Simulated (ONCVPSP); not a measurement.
# Pseudopotential generation for Zn: ONCV, PBE, scalar-relativistic.

```json
{
 "Element": "Zn",
 "Generator": "ONCVPSP 4.0.1",
 "Type": "optimised norm-conserving Vanderbilt (ONCV)",
 "Functional": "PBE",
 "Relativity": "scalar-relativistic",
 "Frozen core": "[Ne]",
 "Valence charge": "20",
 "Reference configuration": "3s2 3p6 3d10 4s1.75 4p0.25",
 "Partial waves": "3s+4s: rc 1.00 bohr, ncon 4, nbas 8, qcut 10.1 1/bohr, 2 projectors; 3p+4p: rc 1.10 bohr, ncon 4, nbas 8, qcut 14.4 1/bohr, 2 projectors; 3d: rc 0.80 bohr, ncon 4, nbas 9, qcut 21.4 1/bohr, local",
 "Local potential": "the d channel",
 "Core correction": "none"
}
```

All-electron outer shells of the reference configuration (PBE, scalar-relativistic, ld1.x):

```
shell  level (eV)  outermost node (bohr)  outermost maximum (bohr)
   2s    -1158.92                   0.07                      0.19
   2p    -1004.62                      –                      0.15
   3s     -129.85                   0.28                      0.59
   3p      -84.02                   0.25                      0.59
   3d      -10.75                      –                      0.57
   4s       -6.38                   0.85                      2.09
   4p       -1.41                   0.92                      3.04
```

**Question.** Does the generator finish with these settings?

**Answer.** Yes, a potential is produced and its reference levels are reproduced.

**Question.** Estimate the cutoffs (Ha) at which the residual kinetic energy of the hardest occupied pseudo-wave falls to 1 and 0.1 mHa per electron.

**Answer.** 160 Ha and 183 Ha.

**Question.** What does a ghost test show?

**Answer.** No bound ghost flagged; GHOST(+) flagged for s at 303.1 eV.

**Question.** Which valence shell sets the plane-wave cutoff?

**Answer.** 3d: 160 Ha for 1 mHa per electron, against 54 Ha for 3p.

Its largest configuration-test error is -0.6 meV (3s2 3p6 3d9 4s2 4p0). 1 of 4 tests not solved or not reliable.

Time and hardware: the ONCVPSP run behind this took 2.7 s of wall time on one thread (processor not recorded).
